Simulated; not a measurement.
Cm, 96 electrons, occupied as [Hg] 5f8 6p5 6d1 7s2 (not the ground configuration). All-electron calculation, Dirac Kohn-Sham, LDA (Slater exchange, Perdew-Wang correlation), spin-unpolarised, spherical densities, point nucleus; open shells fill j = l - 1/2 first. Program: a radial shooting solver on a logarithmic mesh with Libxc functionals.

Normalised radial functions P(r) = r R(r) (large component), r in bohr:

r,5f7/2
0.0009955,0.0000
0.001609,0.0000
0.0026,0.0000
0.004202,0.0000
0.006791,0.0000
0.01097,0.0002
0.01774,0.0011
0.02866,0.0058
0.04632,0.0266
0.07485,0.0992
0.12,0.2684
0.1939,0.4637
0.3134,0.3156
0.5065,-0.3596
0.8186,-0.9086
1.323,-0.7944
2.138,-0.4058
3.455,-0.1390
5.583,-0.0308
9.023,-0.0033

5f7/2: eigenvalue -4.441 eV, 1 radial node at r = 0.404 bohr, <r> = 1.31 bohr, 90 % of the charge inside 2.14 bohr.

The calculation behind this took 0.33 s (wall time) on one thread (processor not recorded).
